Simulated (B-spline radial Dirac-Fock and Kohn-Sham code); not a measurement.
## Energy-loss ionisation edge M5 of No

System: atomic nobelium, configuration [Rn] 5f14 7s2. Calculated with a radial atomic solver, using the first Born approximation with generalised oscillator strengths from a Dirac-Hartree-Slater potential (longitudinal and transverse terms; continuum final states only, so no white lines or fine structure). The edge is taken at 4742.1 eV (orbital energy of the model).

The run's input, task.json:

```json
{"items": [{
  "Z": 102,
  "q": 0,
  "cfg": [[1, 0, 2], [2, 0, 2], [2, 1, 6], [3, 0, 2], [3, 1, 6], [3, 2, 10], [4, 0, 2], [4, 1, 6], [4, 2, 10], [4, 3, 14], [5, 0, 2], [5, 1, 6], [5, 2, 10], [5, 3, 14], [6, 0, 2], [6, 1, 6], [7, 0, 2]],
  "A": 259,
  "rrms": 5.8989,
  "do": "eels",
  "beams": [[60, 20], [80, 10], [80, 50], [80, 100], [100, 5], [100, 10], [120, 5], [200, 5], [200, 20], [300, 5], [300, 10], [300, 20], [300, 50], [300, 100]]
}]}
```

Command: `python xray2_run.py task.json out`

Partial cross sections σ(β, Δ) in barn, integrated over a window Δ above the edge and up to the collection semi-angle β, for parallel illumination:

```csv
E₀ (kV),β (mrad),Δ = 25 eV,Δ = 50 eV,Δ = 100 eV,Δ = 200 eV,Δ = 300 eV
60,20,1.09,3.15,7.46,15.5,22.7
80,10,0.400,1.16,2.75,5.71,8.35
80,50,5.38,15.6,37.0,77.5,114
80,100,10.0,28.6,67.9,143,213
100,5,0.133,0.386,0.914,1.89,2.77
100,10,0.508,1.48,3.50,7.26,10.6
120,5,0.163,0.474,1.12,2.33,3.40
200,5,0.296,0.860,2.04,4.23,6.18
200,20,2.85,8.28,19.7,41.2,60.7
300,5,0.503,1.47,3.48,7.21,10.5
300,10,1.61,4.69,11.1,23.2,34.1
300,20,3.55,10.3,24.6,51.6,76.2
300,50,6.50,18.7,44.5,94.0,140
300,100,?,?,?,?,?
```

Question: Give the row for 300 kV and 100 mrad.

Answer: 8.06 b for 25 eV, 22.8 b for 50 eV, 53.9 b for 100 eV, 114 b for 200 eV, 170 b for 300 eV.
